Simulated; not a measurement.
C₈H₁₄HfS₃⁺, that is HfCp(SMe)3 with one electron fewer, relaxed as a doublet with UKS r2SCAN-D4/def2-SVP, starting from the r2SCAN-D4/def2-SVP geometry of the neutral singlet. Force threshold 0.03 eV/Å.

In the def2 sets Hf takes a core potential; there is no spin–orbit coupling.

Start:

Cartesian coordinates in Å:
```
Hf 0.441 -0.105 0.484
C -1.810 -0.132 -0.680
C -0.876 -0.722 -1.571
C 0.046 0.286 -1.974
C -0.316 1.496 -1.326
C -1.460 1.236 -0.521
H -2.640 -0.644 -0.191
H -0.872 -1.761 -1.903
H 0.886 0.143 -2.655
H 0.191 2.456 -1.423
H -1.974 1.965 0.107
S 1.753 -2.161 0.318
C 0.631 -3.530 -0.159
H 1.037 -4.456 0.274
H 0.601 -3.639 -1.253
H -0.387 -3.383 0.230
S -0.715 -0.469 2.607
C -2.118 0.689 2.821
H -1.780 1.733 2.769
H -2.547 0.508 3.816
H -2.897 0.512 2.065
S 2.186 1.509 1.056
C 3.014 2.031 -0.494
H 4.080 2.177 -0.267
H 2.594 2.986 -0.844
H 2.931 1.274 -1.288
```

| step | energy (eV) | largest force component (eV/Å) | SCF passes |
| --- | --- | --- | --- |
| 1 | -42311.2254 | 0.510 | 35 |
| 2 | -42311.3527 | 0.469 | 39 |
| 3 | -42311.4201 | 0.270 | 40 |
| 4 | -42311.4670 | 0.332 | 39 |
| 5 | -42311.5054 | 0.307 | 31 |
| 6 | -42311.5338 | 0.263 | 31 |
| 7 | -42311.5526 | 0.212 | 32 |
| 8 | -42311.5691 | 0.286 | 31 |
| 9 | -42311.5826 | 0.397 | 37 |
| 10 | -42311.6032 | 0.333 | 31 |
| 11 | -42311.6304 | 0.242 | 34 |
| 13 | -42311.6742 | 0.259 | 34 |
| 15 | -42311.7081 | 0.256 | 31 |
| 17 | -42311.7303 | 0.155 | 29 |
| 19 | -42311.7348 | 0.084 | 24 |
| 21 | -42311.7365 | 0.036 | 24 |
| 23 | -42311.7374 | 0.037 | 25 |
| 25 (rejected) | -42311.7378 | 0.141 | 23 |
| 27 (rejected) | -42311.7382 | 0.131 | 24 |
| 29 | -42311.7396 | 0.060 | 24 |
| 31 | -42311.7402 | 0.033 | 24 |
| 33 | -42311.7406 | 0.026 | 26 |
| 34 | -42311.7409 | 0.012 | 24 |

Force components are those of the run's own axes.

End:

```
atom   x (Å)   y (Å)   z (Å)
 Hf1   0.023  -0.133   0.123
  C2  -2.133   0.475  -0.971
  C3  -1.302  -0.098  -1.976
  C4  -0.193   0.771  -2.176
  C5  -0.329   1.872  -1.285
  C6  -1.534   1.690  -0.544
  H7  -3.070   0.053  -0.603
  H8  -1.495  -1.025  -2.519
  H9   0.613   0.614  -2.896
 H10   0.345   2.727  -1.206
 H11  -1.925   2.371   0.214
 S12   1.146  -2.191  -0.732
 C13   1.516  -3.212   0.735
 H14   2.600  -3.390   0.755
 H15   1.000  -4.173   0.589
 H16   1.182  -2.754   1.676
 S17  -1.016  -0.547   2.230
 C18  -2.636   0.101   2.759
 H19  -2.461   0.858   3.537
 H20  -3.208  -0.734   3.185
 H21  -3.180   0.540   1.913
 S22   2.345   0.571   0.702
 C23   3.272   1.289  -0.685
 H24   4.215   0.733  -0.782
 H25   3.508   2.330  -0.413
 H26   2.714   1.264  -1.629
```

By distances, no bond broke or formed. The bond that changes most is Hf1–S17, from 2.44 to 2.39 Å (atoms count from 1).

The force fell under the threshold at step 26, but the optimiser went on and released 0.002 eV more. No frequencies were taken in this run, so the end may be a saddle point.

Run time 2.9 min (2 threads of AMD EPYC 7R13 on a shared host and a share (18 GiB) of an NVIDIA H100 80GB HBM3), peak host memory 1 GiB.
